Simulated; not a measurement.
Species: Se2, charge 0, triplet. Se2 (SMILES [Se]=[Se], triplet).
B3LYP-D3(BJ)/def2-TZVP minimum from the program:
```xyz
2

Se     0.0000     0.0000    -1.0941
Se     0.0000     0.0000     1.0941
```
Charge 0, spin multiplicity 3.

Property: atomisation energy (electronic, to ground-state atoms), in kcal/mol. UHF or UKS for unpaired electrons; spin-orbit terms are left out. Cores are frozen in correlated methods (noble-gas shells, and filled d and f shells in the p block). No relativity. CBS(X,Y): correlation extrapolated as X^-3, Hartree-Fock from the larger set (Q,5: extrapolated as (X+1)exp(-9√X)). A bracket is a step between two methods taken in the basis named. Double hybrids freeze cores in their MP2 part. The UHF reference of Se2 ([Se]=[Se], triplet) is spin-contaminated (<S^2> up to 0.05 over the pure value in the sets run). The determinant of Se2 ([Se]=[Se], triplet) is a saddle point of the SCF energy; a lower one exists, which strains HF and MP2.

CCSD(T)/CBS(cc-pVQZ,cc-pV5Z) + [CCSDT(Q) - CCSD(T)]/cc-pVQZ + [CCSDTQ - CCSDT(Q)]/cc-pVDZ gives 83.0 kcal/mol.

**Question.** What does PBE/def2-TZVPD give here, and how do the other levels compare?

**Answer.** PBE gives 95.1 kcal/mol, 12.1 kcal/mol above it. Differences of the others: r2SCAN/def2-TZVPD 7.5; B3LYP/def2-TZVPD 1.5; PBE0/def2-TZVPD 3.1; wB97M-V/def2-TZVPD -4.4; B2PLYP/def2-TZVPD -0.2; CCSD(T)/CBS(cc-pVQZ,cc-pV5Z) -0.6 kcal/mol.
